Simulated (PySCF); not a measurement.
Here is a job for PySCF.
```python
from pyscf import gto, scf, dft

mol = gto.Mole()
mol.atom = '''
    C     0.016669   -0.110918    0.826671
    C     0.004089   -0.699050   -0.533825
    C    -0.021629    0.582254   -0.592081
    H     0.937550   -0.073548    1.395990
    H    -0.884396   -0.108661    1.428017
    H    -0.047925    1.548496   -1.028600
'''
mol.basis = '6-31g**'
mol.charge = 0
mol.spin = 1
mol.verbose = 4
mol.build()

mf = dft.UKS(mol)
mf.xc = 'pbe0'
mf.kernel()
```

### Question
What <S^2> does PBE0/6-31G** run with PySCF give?

### Answer
0.760

### Question
Estimate the nuclear repulsion energy that PySCF prints for this input.

### Answer
57.5085 Eh

The <S^2> belongs to the state on which the SCF converged, which isn't shown to be the lowest. The nuclear repulsion depends only on the nuclear charges and positions, not on the functional, basis or electronic state.
